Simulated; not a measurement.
Isolated molecules relaxed with PBE0-D4/def2-TZVP; ΔE leaves out vibrations. CCSD(T)/CBS adds triple-zeta CCSD(T) − MP2 to the extrapolated MP2 energy (def2 sets, frozen cores). This one scheme is used for every species. Functionals use def2-TZVPP. Each species was taken in one conformer, which may not be the lowest.

Reaction (formal hydrolysis of a B–C bond): `BCB(C)C` + H₂O → `BCB(C)O` + CH₄

Is it downhill or uphill in electronic energy at CCSD(T)/CBS, and by how much? (Estimate.)

The program gave: Downhill: ΔE = -137.5 kJ/mol.

What do these levels give: PBE0-D4, r2SCAN, HF/def2-TZVPP, SCS-MP2/def2-TZVPP, HF/def2-QZVPP, MP2/def2-QZVPP? (Estimate.)

The program gave: PBE0-D4 -138.9, r2SCAN -146.2, HF/def2-TZVPP -152.1, SCS-MP2/def2-TZVPP -144.3, HF/def2-QZVPP -151.3, MP2/def2-QZVPP -138.3 kJ/mol.

Largest T1 diagnostic among the species: 0.012.

In def2-TZVPP, CCSD(T) changes the Hartree–Fock value by +9.3 kJ/mol (the triples alone add −0.0 kJ/mol) and MP2 changes it by +10.5 kJ/mol. The D4 term adds +4.4 kJ/mol with B3LYP and +2.6 kJ/mol with PBE0; it sums over pairs of atoms, weighted by their polarisabilities, and B3LYP, whose exchange is more repulsive, gets the larger term.

B3LYP here is the variant with VWN-RPA as its local correlation; programs differ in this.

Wall-clock times of runs on species here (3 to 15 atoms): PBE0-D4/def2-TZVPP single point (4 runs), 0.2 to 3.4 s each; CCSD(T)/def2-TZVPP single point (4 runs), 0.3 s to 15 min each. They ran on 2 to 4 threads of Arm Neoverse V1 (where recorded). Some hosts were shared, and the program was a development build.
